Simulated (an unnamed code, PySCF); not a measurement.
Process, species as SMILES: CC(C)CCO → C[C](C)CCO + H atom (the C-H bond at the site shown breaks; other sites are not compared here)
Geometries: B3LYP-D3(BJ)/def2-TZVP minima from the unnamed code, one conformer each, not searched for the lowest. Frequencies are from the unnamed code or PySCF.

Property: bond dissociation energy (enthalpy at 298 K, with B3LYP-D3(BJ) rigid-rotor harmonic-oscillator terms), in eV. Valence correlation only, unless marked. UHF or UKS for open shells. No spin-orbit coupling. No relativistic terms. Basis-set limits of correlation are two-point, X^-3; Hartree-Fock from the larger set. [CCSD(T)-MP2]/basis is that difference in the basis named.

Level to compare with: RI-MP2/CBS(cc-pVTZ,cc-pVQZ)+[CCSD(T)-MP2]/cc-pVTZ (unnamed code), 4.23 eV. It is a level with limits of its own, and the differences hold the functionals' basis error too.

**Question.** Rank these functionals by how close they come to RI-MP2/CBS(cc-pVTZ,cc-pVQZ)+[CCSD(T)-MP2]/cc-pVTZ, closest first: PBE0/def2-TZVPD (unnamed code); revPBE/def2-TZVPD (unnamed code); CAM-B3LYP/def2-TZVPD (unnamed code).

**Answer.** CAM-B3LYP/def2-TZVPD (range-separated hybrid, 4.03 eV, difference -0.20), PBE0/def2-TZVPD (global hybrid, 3.92 eV, difference -0.31), revPBE/def2-TZVPD (GGA, 3.78 eV, difference -0.45)
